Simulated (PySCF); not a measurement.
## Circular dichroism: SMILES CCO[C@]1(C)C[C@H]1O, C6H12O2

Geometry:
```tsv
atom	x (Å)	y (Å)	z (Å)
C1	2.875	-0.706	-0.227
C2	1.591	0.015	-0.606
O3	0.738	0.026	0.528
C4	-0.602	0.313	0.256
C5	-0.903	1.730	-0.179
C6	-1.581	-0.404	1.144
C7	-1.436	-0.815	-0.300
O8	-2.436	-0.520	-1.221
H9	2.655	-1.727	0.072
H10	3.346	-0.197	0.609
H11	3.559	-0.718	-1.071
H12	1.093	-0.496	-1.442
H13	1.817	1.045	-0.918
H14	-0.520	2.429	0.562
H15	-0.438	1.940	-1.140
H16	-1.975	1.861	-0.285
H17	-2.473	0.132	1.432
H18	-1.183	-1.065	1.896
H19	-0.927	-1.760	-0.482
H20	-3.206	-1.072	-1.041
```

Level of theory: PySCF 2.14.0, TDDFT LC-wPBE/def2-SVPD circular dichroism and optical rotation, one conformer, gas phase. Geometry: GFN2-xTB.

The molecule is flexible and this is one conformer; a measurement averages over conformers.

(1) What are the CIP labels of the stereocentres?

(2) Which excitations and rotatory strengths does the calculation give?

Answers

(1) C4 R, C7 R.

(2) Rotatory strengths R in 10⁻⁴⁰ esu² cm², velocity form and length form (origin at the centre of mass); f in length form.
| state | E (eV) | λ (nm) | f | R (velocity) | R (length) | main |
| --- | --- | --- | --- | --- | --- | --- |
| 1 | 7.45 | 167 | 0.006 | +22.4 | +20.7 | HOMO−1→LUMO 0.47, HOMO−2→LUMO 0.14 |
| 2 | 7.84 | 158 | 0.009 | +14.9 | +15.2 | HOMO→LUMO 0.63, HOMO−1→LUMO 0.12 |
| 3 | 8.28 | 150 | 0.002 | -11.2 | -11.7 | HOMO→LUMO+1 0.56, HOMO−2→LUMO 0.09 |
| 4 | 8.52 | 145 | 0.023 | +6.4 | +6.0 | HOMO→LUMO+2 0.53, HOMO→LUMO+4 0.16 |
| 5 | 8.69 | 143 | 0.005 | +22.9 | +23.5 | HOMO−1→LUMO+2 0.36, HOMO−1→LUMO+4 0.21 |
| 6 | 8.77 | 141 | 0.036 | +14.1 | +13.5 | HOMO→LUMO+3 0.64, HOMO→LUMO+5 0.09 |
| 7 | 8.80 | 141 | 0.015 | -18.3 | -16.5 | HOMO−1→LUMO+2 0.20, HOMO−1→LUMO 0.17 |
| 8 | 9.11 | 136 | 0.054 | -18.9 | -19.1 | HOMO→LUMO+8 0.22, HOMO→LUMO+5 0.15 |

Among the states computed, the strongest CD band (largest |R|) is state 5. The largest dissymmetry factor in size, g = 4R/(D+G), with D and G the electric and magnetic dipole strengths, is -0.078 for state 3 (velocity form, f = 0.002), among bands with |R| over 0.5. The mirror image has the same energies and oscillator strengths and all R with the opposite sign.

The PySCF run behind this (20 atoms in its input) took 2 min (wall time) on one thread of Intel Xeon Platinum 8259CL, with a peak memory of 1 GiB. The host was shared, so the time is rough.
